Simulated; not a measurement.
Ionisation ladder of fermium, from Fm66+ to Fm87+. Each ion is in the ground configuration listed by NIST, and IE = E(next ion) - E(this ion). Method: non-relativistic Kohn-Sham, PBE, spin-polarised, spherical densities, point nucleus; open shells are filled with parallel spins first (spin-orbit coupling, left out, can overturn this in heavy ions); relativity is left out, which matters for an element this heavy; computed with a radial shooting solver on a logarithmic mesh with Libxc functionals.

species      configuration  E (hartree)  IE, Delta-SCF (eV)  -e(HOMO) (eV)     HOMO  <r> HOMO (bohr)  IE, NIST (eV)    kind  error (eV)
Fm66+    [Ar] 3d10 4s2 4p4  -27486.0519              4628.8         4590.9  4p down            0.285           4760  theory      -131.2
Fm67+    [Ar] 3d10 4s2 4p3  -27315.9469              4727.4         4688.0    4p up            0.284           4840  theory      -112.6
Fm68+    [Ar] 3d10 4s2 4p2  -27142.2189              4805.8         4766.7    4p up            0.283           5420  theory      -614.2
Fm69+    [Ar] 3d10 4s2 4p1  -26965.6106              4883.1         4844.6    4p up            0.282           5510  theory      -626.9
Fm70+        [Ar] 3d10 4s2  -26786.1592              5088.0         5050.6       4s            0.287           5760  theory      -672.0
Fm71+        [Ar] 3d10 4s1  -26599.1788              5172.1         5134.5    4s up            0.286           5860  theory      -687.9
Fm72+            [Ar] 3d10  -26409.1073              9222.1         9130.6       3d            0.123           9200  theory       +22.1
Fm73+             [Ar] 3d9  -26070.1998              9405.7         9313.8  3d down            0.123           9370  theory       +35.7
Fm74+             [Ar] 3d8  -25724.5450              9590.0         9497.8  3d down            0.122           9570  theory       +20.0
Fm75+             [Ar] 3d7  -25372.1184              9774.7         9682.3  3d down            0.122           9770  theory        +4.7
Fm76+             [Ar] 3d6  -25012.9035              9959.6         9867.2  3d down            0.121           9970  theory       -10.4
Fm77+             [Ar] 3d5  -24646.8956             10198.7        10103.4    3d up            0.120          10160  theory       +38.7
Fm78+             [Ar] 3d4  -24272.0985             10389.9        10294.2    3d up            0.120          10660  theory      -270.1
Fm79+             [Ar] 3d3  -23890.2757             10581.7        10485.7    3d up            0.119          10860  theory      -278.3
Fm80+             [Ar] 3d2  -23501.4044             10773.9        10677.8    3d up            0.118          11080  theory      -306.1
Fm81+             [Ar] 3d1  -23105.4701             10966.2        10870.1    3d up            0.118          11280  theory      -313.8
Fm82+                 [Ar]  -22702.4706             11487.8        11406.4       3p            0.137          11850  theory      -362.2
Fm83+         [Ne] 3s2 3p5  -22280.3006             11649.6        11569.1  3p down            0.137          12020  theory      -370.4
Fm84+         [Ne] 3s2 3p4  -21852.1848             11808.6        11729.7  3p down            0.137          12220  theory      -411.4
Fm85+         [Ne] 3s2 3p3  -21418.2267             12018.8        11936.1    3p up            0.136          12390  theory      -371.2
Fm86+         [Ne] 3s2 3p2  -20976.5432             12183.1        12101.3    3p up            0.136          14180  theory     -1996.9
Fm87+         [Ne] 3s2 3p1  -20528.8213             12344.5        12264.5    3p up            0.135          14400  theory     -2055.5

Reference values: NIST Atomic Spectra Database (exp. = measured, semi-emp. = semi-empirical, theory = theoretical value adopted there). The ionisation energy per charge of the ion left behind rises most, in proportion, at Fm72+ ([Ar] 3d10), from 71.835 to 126.33 eV. Relativity is left out here, which matters for elements this heavy. Open shells are spherical and high-spin; term and fine-structure splittings are not resolved.

Run times: 23 timed runs behind this needed 0.07 to 0.13 s of wall time each (median 0.09 s), on one thread (processor not recorded).
